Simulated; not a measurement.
All-electron atom: V IV in [Ar] 3d2 (the NIST ground configuration). Method: scalar-relativistic Kohn-Sham, PBE, spin-polarised, spherical densities, point nucleus; open shells are filled with parallel spins first; computed with a radial shooting solver on a logarithmic mesh with Libxc functionals.

Normalised radial functions P(r) = r R(r), r in bohr:

```
   r/bohr * 3d up, o 3d down (the largest magnitude, 0.907, reaches the edge; | marks zero, & curves that meet)
 0.008042 &
  0.01039 &
  0.01353 &
  0.01747 &
  0.02275 &
  0.02939 &
  0.03827 &
  0.04943 &
  0.06437 |&
  0.08382 | &
   0.1083 |  &
    0.141 |     &
   0.1821 |         &
   0.2371 |               &
   0.3063 |                       o*
   0.3989 |                                 o*
   0.5152 |                                           &
   0.6709 |                                                   &
   0.8667 |                                                      &
    1.128 |                                                  &
    1.458 |                                         &
    1.898 |                            &
    2.472 |               *o
    3.193 |      *o
    4.157 | &
     5.37 &
    6.993 &
```

3d up: eigenvalue -37.865 eV, 0 radial nodes, <r> = 1.17 bohr, 90 % of the charge inside 1.94 bohr. 3d down (empty): eigenvalue -35.721 eV, 0 radial nodes, <r> = 1.19 bohr, 90 % of the charge inside 1.98 bohr.

Run time: the calculation behind this took 0.12 s on one thread (processor not recorded).
